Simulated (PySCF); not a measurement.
LaO (SMILES [O]=[La]), doublet, at a GFN2-xTB geometry (such geometries of metal compounds can be far from the true shape) (core potentials on La). Base run: DF-B3LYP/def2-TZVPD in PySCF.

The PySCF input:
```python
from pyscf import gto, scf, dft
import numpy

mol = gto.Mole()
mol.atom = '''
    La   -0.00000000   -0.00000000   -0.24883547
    O     0.00000000    0.00000000    1.77295270
'''
mol.basis = 'def2-tzvpd'
mol.ecp = {'La': 'def2-tzvpd'}
mol.spin = 1
mol.verbose = 4
mol.build()
print('smallest overlap eigenvalue', numpy.linalg.eigvalsh(mol.intor('int1e_ovlp'))[0])

mf = dft.UKS(mol)
mf.xc = 'b3lyp'
mf = mf.density_fit(auxbasis='def2-universal-jkfit')
mf.kernel()
mf.analyze()
```

The base run was repeated with changes; each row names its change, and settings that it needs were set with it.

```csv
change,ΔE vs base (µEh),basis functions,orbitals kept,dipole (D),SCF cycles,outcome
base,0.0,83,83,5.30,14,converged
remove_linear_dep_ threshold = 1e-6,0.0,83,83,5.30,14,converged
remove_linear_dep_ threshold = 1e-8,0.0,83,83,5.30,14,converged
remove_linear_dep_ threshold = 1e-3,0.0,83,83,5.30,14,converged
remove_linear_dep_ threshold = 1e-4,0.0,83,83,5.30,14,converged
cart = on,-1150,95,95,5.31,14,converged
remove_linear_dep_ threshold = 1e-5,0.0,83,83,5.30,14,converged
remove_linear_dep_ threshold = 1e-2,-,83,-,-,50,not converged
```

Open shells are given as the SCF converged; they aren't shown to be the lowest states, and a large step between rows can be another state.
